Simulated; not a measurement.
All-electron atom: C IV in [He] 2s1 (the NIST ground configuration).

Calculated with a radial shooting solver on a logarithmic mesh with Libxc functionals: scalar-relativistic Kohn-Sham, MS2 meta-GGA, spin-polarised, spherical densities, finite nucleus; open shells are filled with parallel spins first; meta-GGA in the generalised Kohn-Sham scheme; Fermi nuclear charge, rms radius 2.4702 fm.

Energy parts (eV):
| part | energy |
|---|---|
| total | -947.386 |
| kinetic | 946.656 |
| electron-nucleus | -2039.085 |
| Hartree | 254.635 |
| exchange-correlation | -109.592 |

Orbitals (lengths in bohr, moments of r in powers of bohr):
| orbital | occ. | eigenvalue (eV) | <r> |
|---|---|---|---|
| 1s up | 1 | -334.9433 | 0.2681 |
| 1s down | 1 | -333.9243 | 0.2684 |
| 2s up | 1 | -58.2330 | 1.272 |

The highest occupied level is 2s up at -58.233 eV. The spin density at the nucleus is 5.048 e/bohr^3 (1s 0.227, 2s 4.821). The electron density at the nucleus is 129.6 e/bohr^3 (large components only). For comparison, the ionisation energy in NIST's Atomic Spectra Database is 64.494 eV (measured). In exact Kohn-Sham theory the highest level is minus the ionisation energy, but local and semilocal functionals leave it too shallow, through self-interaction and a potential that decays too fast; potentials with the right tail come closer. The density falls to 0.001 e/bohr^3 at r = 2.44 bohr. Summed over all electrons, <r^2> = 2.084 bohr^2, which gives a Langevin (diamagnetic) susceptibility term of -1.65 x 10^-6 cm^3/mol.

Time and hardware: the run behind this took 0.61 s on one thread (processor not recorded).
